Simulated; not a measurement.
Isoelectronic series with 68 electrons, all held in the configuration [Xe] 4f12 6s2, which need not be the ground one along the series. Method: Dirac Kohn-Sham, LDA (Slater exchange, Perdew-Wang correlation), spin-unpolarised, spherical densities, finite nucleus; open shells fill j = l - 1/2 first; Fermi nuclear charge, rms radius of each element as measured or else 0.836 A^(1/3) + 0.57 fm; computed with a radial shooting solver on a logarithmic mesh with Libxc functionals. Total energies (hartree) and mean radii <r> (bohr):

| ion | E (hartree) | 4f7/2 | 4f5/2 |
|---|---|---|---|
| Er | -13090.1330 | 0.8455 | 0.8210 |
| Os8+ | -17246.8808 | 0.5271 | 0.5209 |
| Po16+ | -22126.5472 | 0.4115 | 0.4065 |
| U24+ | -27797.4521 | 0.3422 | 0.3374 |
| Fm32+ | -34361.6201 | 0.2944 | 0.2897 |
| Hs40+ | -41965.4905 | 0.2590 | 0.2543 |
| Lv48+ | -50830.4362 | 0.2316 | 0.2267 |

Timing: 7 timed runs behind this took 0.17 to 5.3 s of wall time each (median 0.18 s), on one thread of Arm Neoverse N1. The hosts were shared, so the times are rough.
